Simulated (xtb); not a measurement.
H₉Si₄, charge +1, singlet, at a GFN2-xTB geometry (a state made from the parent by changing its charge); xtb with GFN2-xTB with ALPB(water).

Starting point, a job that works:

xtb was given this input:
```
$ xtb mol.xyz --gfn 2 --chrg 1 --uhf 0 --alpb water --json

# file mol.xyz
13

Si    -0.68083034     2.28875918    -0.02494311
Si    -0.00341551    -0.00027584     0.00687357
Si     2.28921771    -0.55969711     0.36701229
Si    -1.60729921    -1.73017417    -0.34591088
H     -0.05332715     2.90115793    -1.19659514
H     -0.21163880     2.90455541     1.21691080
H     -2.14014748     2.36088778    -0.12008547
H      3.10039517     0.26649167    -0.52776093
H      2.48831740    -1.98171584     0.08027516
H      2.57458270    -0.26589372     1.77184944
H     -1.13656451    -2.95200198     0.30822460
H     -1.70060861    -1.90864935    -1.79505491
H     -2.88842596    -1.30540053     0.21979051
```

It converges to -11.12276 Eh.

Edit:
```diff
-$ xtb mol.xyz --gfn 2 --chrg 1 --uhf 0 --alpb water --json
+$ xtb mol.xyz --gfn 2 --chrg 1 --uhf 0 --json
 # file mol.xyz
-13
+12
```

### Question
What happens when this is run?

### Answer
The first line of the XYZ file counts one atom too few, so only 12 atoms are read; `--alpb water` is also gone, so the run is in the gas phase. The run ends without an error, but with the wrong result: -10.50734 Eh against -11.12276 Eh for the correct input (386.2 kcal/mol). Most of this comes from the lost H atom, the rest from the missing solvent (the solvation term of the correct run is -0.062 Eh). Signs, with both changes acting: gap 0.55 eV in place of 2.00 eV; gradient norm 0.028 Eh/bohr in place of 0.007 Eh/bohr.

Edit:
```diff
 13
-
```

### Question
What happens when this is run?

### Answer
The XYZ file lacks its comment line. The program stops before any SCF cycle: `-1- Error: Atom number missmatch in xyz file`.

Edit:
```diff
 # file mol.xyz
-13
+12
-H      3.10039517     0.26649167    -0.52776093
```

### Question
What happens when this is run?

### Answer
The line of atom 8 (H) was lost. The run ends without an error, but with the wrong result: -10.56971 Eh against -11.12276 Eh for the correct input (347.0 kcal/mol). Signs: gap 0.70 eV in place of 2.00 eV; gradient norm 0.033 Eh/bohr in place of 0.007 Eh/bohr.

Edit:
```diff
-$ xtb mol.xyz --gfn 2 --chrg 1 --uhf 0 --alpb water --json
+$ xtb mol.xyz --gfn 3 --chrg 1 --uhf 0 --alpb water --json
```

### Question
What does the program do after this edit?

### Answer
--gfn 3 names no method. The program accepts it and gives the same energy as the correct input, -11.12276 Eh, so here the slip does no harm.
